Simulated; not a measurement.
Species: Ge IV. Configuration: [Ar] 3d10 4s1 (the NIST ground configuration).

All-electron calculation, scalar-relativistic Kohn-Sham, SOGGA, spin-unpolarised, spherical densities, finite nucleus; Fermi nuclear charge, rms radius 4.0742 fm. Program: a radial shooting solver on a logarithmic mesh with Libxc functionals.

Energy parts (eV):
part                       energy
total                  -57006.187
kinetic                 58038.857
electron-nucleus      -136469.713
Hartree                 23516.832
exchange-correlation    -2092.162

Orbitals (lengths in bohr, moments of r in powers of bohr; <r^-3> diverges for s and p1/2):
\begin{tabular}{lrrrr}
orbital & occ. & eigenvalue (eV) & <r^-3> & <1/r> \\ \hline
1s & 2 & -10986.22 & - & 32.36 \\
2s & 2 & -1404.465 & - & 7.102 \\
2p & 6 & -1231.987 & 993.8 & 6.965 \\
3s & 2 & -202.0483 & - & 2.282 \\
3p & 6 & -149.3336 & 134.6 & 2.130 \\
3d & 10 & -62.9722 & 14.35 & 1.795 \\
4s & 1 & -40.2207 & - & 0.7127 \\
\end{tabular}

The highest occupied level is 4s at -40.221 eV. Summed over all electrons, <r^2> = 14.73 bohr^2, which gives a Langevin (diamagnetic) susceptibility term of -11.7 x 10^-6 cm^3/mol. The density falls to 0.001 e/bohr^3 at r = 3.04 bohr. For comparison, the ionisation energy in NIST's Atomic Spectra Database is 45.716 eV (measured). In exact Kohn-Sham theory the highest level is minus the ionisation energy, but local and semilocal functionals leave it too shallow, through self-interaction and a potential that decays too fast; potentials with the right tail come closer.

Beside tabulated values, note that spin-unpolarised runs miss the spin-polarisation part of the exchange energy of open shells.

Run time: the calculation behind this took 0.06 s (wall time) on one thread (processor not recorded).
